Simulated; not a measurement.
Question: Charge is removed step by step from the 4d5/2 level of neutral cerium, starting from [Kr] 4d(3/2: 4, 5/2: 6) 4f1 5s2 5p6 5d1 6s2. Level of theory: Dirac Kohn-Sham, LDA (Slater exchange, Perdew-Wang correlation), spin-unpolarised, spherical densities, point nucleus; open shells fill j = l - 1/2 first (a radial shooting solver on a logarithmic mesh with Libxc functionals). At the starting occupation the eigenvalue is -108.84 eV. Estimate the energy to remove one whole electron from this level, the eigenvalue at the end, and how far E(n) bends from a straight line.

Answer: Delta-SCF 117.86 eV; final eigenvalue -127.32 eV; the deviation from the straight line is -2.315 eV at 0.5 electron removed, the largest on the grid computed. Slater's transition state (half an electron removed) gives 117.75 eV. Integrating minus the eigenvalue over the occupation (Janak's theorem) gives 117.86 eV. The mean slope of the eigenvalue, de/dn, is 18.5 eV per electron.

Timing: 11 timed runs behind this took 0.16 to 0.18 s of wall time each (median 0.16 s), on one thread (processor not recorded).
